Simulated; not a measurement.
Reaction R1 → P1 + P2, each structure at its B3LYP-D3(BJ)/def2-SVP stationary point, reached from a drawn start (curvature not checked).
R1, H7NO4Si (SMILES N.O[Si](O)(O)O) (charge 0, multiplicity 1, Z-matrix in Å and degrees):
```
Si
O 1 1.6303
H 2 0.9977 1 114.21
O 1 1.6577 2 117.52 3 -91.63
H 4 0.9642 1 114.96 2 -83.36
O 1 1.6579 2 108.47 3 148.54
H 6 0.9646 1 113.84 2 -26.23
O 1 1.6727 2 107.08 3 24.83
H 8 0.9651 1 113.83 2 -162.05
N 3 1.7628 2 160.58 1 -17.89
H 10 1.0204 3 119.95 2 -112.48
H 10 1.0206 11 107.25 3 140.80
H 10 1.0250 11 107.84 12 115.64
```
P1, H4O4Si (SMILES O[Si](O)(O)O) (charge 0, multiplicity 1):
```xyz
9

O      0.71113     1.20922    -0.87282
Si     0.00000     0.00000    -0.00002
O     -1.04856     0.73661     1.04287
O     -0.67509    -1.03044    -1.10100
O      1.01252    -0.91540     0.93086
H      0.85175     2.03617    -0.39685
H     -1.28498     0.22309     1.82425
H     -1.01647    -0.61541    -1.90186
H      1.44971    -1.64385     0.47437
```
P2, NH3 (SMILES N) (charge 0, multiplicity 1):
```tsv
atom	x (Å)	y (Å)	z (Å)
N	0.0000	0.0000	0.3062
H	0.0000	0.9375	-0.1021
H	0.8119	-0.4688	-0.1020
H	-0.8119	-0.4688	-0.1020
```

P less R. No zero-point or thermal terms. One arrangement of each flexible species, with no search for the lowest. No counterpoise correction.

Frozen-core correlation throughout.

Run with an electronic-structure code (Gaussian basis) for Hartree–Fock, density functionals and correlated methods. Each number belongs to the level named beside it.

Total energies in hartree:

```csv
structure,PBE/def2-TZVPPD,r2SCAN/def2-TZVPPD,CCSD(T)/aug-cc-pV(D+d)Z
R1,-649.233392,-649.572468,-648.382520
P1,-592.705235,-593.007130,-591.940624
P2,-56.512741,-56.549669,-56.425477
```

Question: Work out the reaction energy at each level in meV (1 hartree = 27211.38625 meV), and say how far PBE/def2-TZVPPD lies from CCSD(T)/aug-cc-pV(D+d)Z.

Answer: 
- PBE/def2-TZVPPD: (-592.705235) + (-56.512741) − (-649.233392) = 0.015416 hartree = 419.5 meV
- r2SCAN/def2-TZVPPD: (-593.007130) + (-56.549669) − (-649.572468) = 0.015669 hartree = 426.4 meV
- CCSD(T)/aug-cc-pV(D+d)Z: (-591.940624) + (-56.425477) − (-648.382520) = 0.016419 hartree = 446.8 meV
PBE/def2-TZVPPD less CCSD(T)/aug-cc-pV(D+d)Z: -27.3 meV. CCSD(T)/aug-cc-pV(D+d)Z is the level counted from, the highest shown, and no exact or measured value.

The program is a first-principles code.
